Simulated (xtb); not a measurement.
Intended: CCl₃, charge +1, singlet, at a GFN2-xTB geometry (a state made from the parent by changing its charge), atoms displaced at random by about 0.06 Å a coordinate, GFN2-xTB in xtb.

The xtb input:
```
$ xtb mol.xyz --gfn 2 --chrg 1 --uhf 0 --opt --iterations 3 --json

# file mol.xyz
4

Cl    -1.14807107    -1.26849759     0.04286072
C     -0.04831319    -0.01047166     0.01963625
Cl     1.60690413    -0.29788789    -0.13713579
Cl    -0.54916966     1.57552538    -0.05155867
```

Output, abridged:

```
          :  Broyden damping             0.4000000          :
          :  net charge                          1          :
          :  unpaired electrons                  0          :
          ...................................................

 iter      E             dE          RMSdq      gap      omega  full diag
   1    -15.2780351 -0.152780E+02  0.445E+00    2.53       0.0  T
   2    -15.2788002 -0.765083E-03  0.266E+00    2.70       1.0  T
   3    -15.2726969  0.610328E-02  0.175E+00    2.38       1.0  T

   *** convergence criteria cannot be satisfied within 3 iterations ***

         #    Occupation            Energy/Eh            Energy/eV
      -------------------------------------------------------------
         1        2.0000           -1.3052288             -35.5171
       ...           ...                  ...                  ...
         6        2.0000           -0.8164864             -22.2177
         7        2.0000           -0.8025336             -21.8381
         8        2.0000           -0.6986257             -19.0106
         9        2.0000           -0.6970435             -18.9675
        10        2.0000           -0.6960151             -18.9395
        11        2.0000           -0.6939374             -18.8830
ERROR STOP

Error termination. Backtrace:
        12        2.0000           -0.6834299             -18.5971 (HOMO)
        13                         -0.5960521             -16.2194 (LUMO)
        14                         -0.4635974             -12.6151
        15                         -0.3739847             -10.1766
        16                         -0.3667437              -9.9796
        17                         -0.2544036              -6.9227
       ...                                ...                  ...
        31                          0.0212685               0.5787
      -------------------------------------------------------------
                  HL-Gap            0.0873779 Eh            2.3777 eV
             Fermi-level           -0.6397410 Eh          -17.4082 eV

########################################################################
[ERROR] Program stopped due to fatal error
-3- Single point calculation terminated
-2- xtb_calculator_singlepoint: Electronic structure method terminated
-1- scf: Self consistent charge iterator did not converge
########################################################################

abnormal termination of xtb
```

Problem. Find the mistake and give the fix.

Solution. --iterations 3 is too few SCF cycles. The run doesn't converge: `-1- scf: Self consistent charge iterator did not converge`. Mend: leave the default.
```diff
-$ xtb mol.xyz --gfn 2 --chrg 1 --uhf 0 --opt --iterations 3 --json
+$ xtb mol.xyz --gfn 2 --chrg 1 --uhf 0 --opt --json
```
The mended run converges to -15.25621 Eh.
